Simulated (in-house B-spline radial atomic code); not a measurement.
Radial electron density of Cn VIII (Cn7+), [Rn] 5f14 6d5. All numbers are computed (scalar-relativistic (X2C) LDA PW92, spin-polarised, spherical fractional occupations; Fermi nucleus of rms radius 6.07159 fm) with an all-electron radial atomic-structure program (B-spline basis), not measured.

One-electron X2C: radii and densities carry no picture-change correction, so inner-shell <1/r> comes out high (for 1s by about 2 % at Z = 33, 5 % at 54, 10 % at 75, 30 % at 118) and <r> low.

Columns: r (bohr), 4πr²n(r) (electrons per bohr), bar.

```
0.000179     25.7 #####
0.000222    32.36 ######
0.000276    40.23 ########
0.000344    49.52 #########
0.000427     60.1 ###########
0.000531    72.35 ##############
0.000661    86.35 ################
0.000822    101.9 ###################
 0.00102    118.8 ######################
 0.00127      137 ##########################
 0.00158    155.5 #############################
 0.00197    173.3 #################################
 0.00245    188.7 ####################################
 0.00304    199.9 ######################################
 0.00378    205.2 #######################################
 0.00471    202.8 ######################################
 0.00585    192.6 ####################################
 0.00728    176.3 #################################
 0.00905    159.2 ##############################
  0.0113    148.5 ############################
   0.014    152.5 #############################
  0.0174    174.2 #################################
  0.0217    207.2 #######################################
  0.0269    232.5 ############################################
  0.0335    232.5 ############################################
  0.0417    206.6 #######################################
  0.0518    183.3 ###################################
  0.0645    193.9 #####################################
  0.0802    226.3 ###########################################
  0.0997    227.8 ###########################################
   0.124    184.5 ###################################
   0.154    157.6 ##############################
   0.192    176.1 #################################
   0.239    172.4 #################################
   0.297    117.2 ######################
   0.369    76.52 ##############
   0.459    75.33 ##############
   0.571    70.29 #############
    0.71     49.8 #########
   0.883     32.3 ######
     1.1    21.04 ####
    1.37    11.96 ##
     1.7    5.263 #
    2.11    1.624 
    2.63   0.3012 
    3.27  0.02998 
    4.07 0.001293 
    5.06 2.022e-05
```

On this grid the curve has 4 maxima, near 0.00378, 0.0335, 0.0997, 0.192 bohr.

The 6p down radial function P(r) = rR(r), positive near the nucleus:

| r (bohr) | P |
| --- | --- |
| 0.000179 | 0.001316 |
| 0.000276 | 0.002298 |
| 0.000427 | 0.003917 |
| 0.000661 | 0.006665 |
| 0.00102 | 0.01138 |
| 0.00158 | 0.01971 |
| 0.00245 | 0.03435 |
| 0.00378 | 0.05916 |
| 0.00585 | 0.09991 |
| 0.00905 | 0.1597 |
| 0.014 | 0.2288 |
| 0.0217 | 0.2626 |
| 0.0335 | 0.1691 |
| 0.0518 | -0.1078 |
| 0.0802 | -0.339 |
| 0.124 | -0.03651 |
| 0.192 | 0.4568 |
| 0.297 | -0.09349 |
| 0.459 | -0.6242 |
| 0.71 | 0.4944 |
| 1.1 | 1.143 |
| 1.7 | 0.5058 |
| 2.63 | 0.06047 |
| 4.07 | 0.001217 |

Run time: the run behind this took 0.24 s of wall time on one thread (processor not recorded).
